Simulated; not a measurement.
The lead ion Pb+, 81 electrons, occupied as [Xe] 4f14 5d9.75 6s2 6p1.25 (fractional occupations, a model configuration). All-electron calculation, Dirac Kohn-Sham, OLYP, spin-unpolarised, spherical densities, finite nucleus; open shells are shared between the two j in proportion to 2j + 1; Fermi nuclear charge, rms radius 5.5012 fm. Program: a radial shooting solver on a logarithmic mesh with Libxc functionals.

Spin-orbit splittings of the eigenvalues, e(l+1/2) - e(l-1/2), with zeta = 2 splitting/(2l+1) and mean radii in bohr:

[
 {"shell": "2p", "occ.": "6", "splitting (eV)": "2189", "zeta (eV)": "1459", "<r> j=l-1/2": "0.05488", "<r> j=l+1/2": "0.06379"},
 {"shell": "3p", "occ.": "6", "splitting (eV)": "488.5", "zeta (eV)": "325.7", "<r> j=l-1/2": "0.1644", "<r> j=l+1/2": "0.1807"},
 {"shell": "3d", "occ.": "10", "splitting (eV)": "104.1", "zeta (eV)": "41.64", "<r> j=l-1/2": "0.1569", "<r> j=l+1/2": "0.1618"},
 {"shell": "4p", "occ.": "6", "splitting (eV)": "119.7", "zeta (eV)": "79.83", "<r> j=l-1/2": "0.3851", "<r> j=l+1/2": "0.4197"},
 {"shell": "4d", "occ.": "10", "splitting (eV)": "22.39", "zeta (eV)": "8.955", "<r> j=l-1/2": "0.4242", "<r> j=l+1/2": "0.4353"},
 {"shell": "4f", "occ.": "14", "splitting (eV)": "5.059", "zeta (eV)": "1.446", "<r> j=l-1/2": "0.4499", "<r> j=l+1/2": "0.4562"},
 {"shell": "5p", "occ.": "6", "splitting (eV)": "22.48", "zeta (eV)": "14.99", "<r> j=l-1/2": "0.9111", "<r> j=l+1/2": "1.002"},
 {"shell": "5d", "occ.": "9.75", "splitting (eV)": "2.656", "zeta (eV)": "1.062", "<r> j=l-1/2": "1.261", "<r> j=l+1/2": "1.306"},
 {"shell": "6p", "occ.": "1.25", "splitting (eV)": "1.946", "zeta (eV)": "1.297", "<r> j=l-1/2": "2.736", "<r> j=l+1/2": "3.112"}
]

Timing: the run behind this took 0.22 s on one thread (processor not recorded).
